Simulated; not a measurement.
Results of a calculation; reference values are marked as such.
Po58+, configuration [Ar] 3d8.

Level of theory: non-relativistic Kohn-Sham, LDA (Slater exchange, Perdew-Wang correlation), spin-unpolarised, spherical densities, point nucleus; relativity is left out, which matters for an element this heavy (a radial shooting solver on a logarithmic mesh with Libxc functionals).

Energy parts (eV):
| part | energy |
|---|---|
| total | -482818.87 |
| kinetic | 482745.35 |
| electron-nucleus | -1032813.39 |
| Hartree | 73509.76 |
| exchange-correlation | -6260.59 |

Orbitals (lengths in bohr, moments of r in powers of bohr; r(90%) holds 90 % of the orbital's charge):
orbital  occ.  eigenvalue (eV)  r(90%)      <r>  <1/r>
1s          2        -86640.67  0.0320  0.01802  83.41
2s          2        -17606.66   0.115  0.07541  19.77
2p          6        -17125.94   0.103  0.06364  19.80
3s          2        -6639.022   0.266   0.1835  7.996
3p          6        -6423.251   0.257   0.1737  7.955
3d          8        -6037.952   0.230   0.1502  7.869

The highest occupied level is 3d at -6038.0 eV. The density falls to 0.001 e/bohr^3 at r = 0.57 bohr. For comparison, the ionisation energy in NIST's Atomic Spectra Database is 6084 eV (theoretical). In exact Kohn-Sham theory the highest level is minus the ionisation energy; the functional's error, spin-orbit coupling or QED terms that a run lacks, the filling of open shells and the uncertainty of a tabulated value can all part the two. Summed over all electrons, <r^2> = 0.5373 bohr^2, which gives a Langevin (diamagnetic) susceptibility term of -0.426 x 10^-6 cm^3/mol. The electron density at the nucleus is 4.24e+05 e/bohr^3.

Beside tabulated values, note that spin-unpolarised runs miss the spin-polarisation part of the exchange energy of open shells.

Run time: the run behind this took 0.05 s on one thread (processor not recorded).
